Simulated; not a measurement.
The numbers below are computed, except where a source is named.
Question: Coulomb parameter of the 4d shell of the cadmium ion Cd2+ in the model configuration [Kr] 4d9 5s1, as a second difference U = [E(n + 0.5) + E(n - 0.5) - 2 E(n)] / (0.5)^2 with all orbitals relaxed. "Bare": the charge of the atom changes with n. "Screened": the 5s shell takes up the change at fixed total charge, which measures U(4d,4d) + U(5s,5s) - 2 U(4d,5s). Code: a radial shooting solver on a logarithmic mesh with Libxc functionals. Model: scalar-relativistic Kohn-Sham, SCAN, spin-unpolarised, spherical densities, finite nucleus; meta-GGA in the generalised Kohn-Sham scheme; Fermi nuclear charge, rms radius 4.6087 fm. Estimate both.

Answer: U(bare) = 15.030 eV, U(screened by 5s) = 2.058 eV, against the Slater integral F0(4d,4d) = 20.362 eV with frozen orbitals.

Run times: 5 timed runs behind this took 0.1 to 0.11 s of wall time each (median 0.1 s), on one thread of Arm Neoverse V2. The hosts were shared, so the times are rough.
